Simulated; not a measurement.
Isolated molecules relaxed with PBE0-D4/def2-TZVP; ΔE leaves out vibrations. CCSD(T)/CBS adds triple-zeta CCSD(T) − MP2 to the extrapolated MP2 energy (def2 sets, frozen cores). This one scheme is used for every species. Functionals use def2-TZVPP. B3LYP here is the variant with VWN-RPA as its local correlation; programs differ in this.

`FC1=C(Cl)B1` + H₂ → `ClC1=CB1` + H–F  (hydrogenolysis of a C–F bond)

`FC1=C(Cl)B1`:

```xyz
6

F    -1.808    0.474    0.912
C    -0.714    0.053    0.337
C     0.453    0.517   -0.119
Cl    1.365    1.921   -0.296
B     0.192   -0.940   -0.250
H     0.512   -2.026   -0.584
```

H₂:

Cartesian coordinates in Å:
```
H -0.146 -0.055 -0.339
H 0.146 0.055 0.339
```

`ClC1=CB1`:

Cartesian coordinates in Å:
```
Cl -0.902 1.585 -1.500
C -0.332 0.462 -0.375
C 0.729 -0.331 -0.174
B -0.347 -0.360 0.837
H 1.671 -0.598 -0.632
H -0.819 -0.758 1.844
```

H–F:

Z-matrix (Å, degrees):
```
F
H 1 0.920
```

| level | ΔE (kJ/mol) |
| --- | --- |
| B97M-V | -95.3 |
| PBE0-D4 | -99.9 |
| B3LYP-D4 | -97.7 |
| B2PLYP | -104.5 |
| revPBE | -89.9 |
| CAM-B3LYP | -100.8 |
| MP2/def2-SVP | -99.6 |
| CCSD/CBS(def2) | -118.7 |

(1) What does CCSD(T)/CBS give? (An estimate is asked.)

Largest T1 diagnostic among the species: 0.013.

Results:

(1) The calculation gave: -114.3 kJ/mol. The listed levels differ from it by 19.0, 14.4, 16.6, 9.8, 24.4, 13.5, 14.7, -4.4 kJ/mol.

At CCSD(T), def2-SVP lies +19.1 kJ/mol from the extrapolated value and def2-TZVPP +5.3 kJ/mol. From r2SCAN to r2SCAN0 (25 % exact exchange), in def2-TZVPP and without D4, ΔE moves by −9.7 kJ/mol. Leaving LDA and LC-ωPBE aside and taking each functional with its dispersion term where it has one, the values, not all of them listed here, spread over 22.4 kJ/mol, from PBE-QIDH to revPBE-D4. LDA lies +4.3 kJ/mol from PBE without D4.

CCSD(T)/CBS has its own doubt, a few kJ/mol and more with outer-core shells, so smaller differences from it don't rank the levels.

Wall-clock times of runs on species here (2 to 6 atoms): CCSD(T)/def2-SVP single point (4 runs), 0.1 to 2.5 s each; PBE-D4/def2-TZVPP single point (4 runs), 0.1 to 2.3 s each; B3LYP-D4/def2-TZVPP single point (4 runs), 0.1 to 3.7 s each; LC-wPBE/def2-TZVPP single point (2 runs), 1.6 to 2.4 s each; CCSD(T)/def2-TZVPP single point (4 runs), 0.1 to 55 s each; PBE0-D4/def2-TZVP vibrational analysis (4 runs), 0.15 to 90 s each. They ran on 2 threads of Arm Neoverse V1 or Arm Neoverse V2 (where recorded). Some hosts were shared with other jobs. The program was a development build.
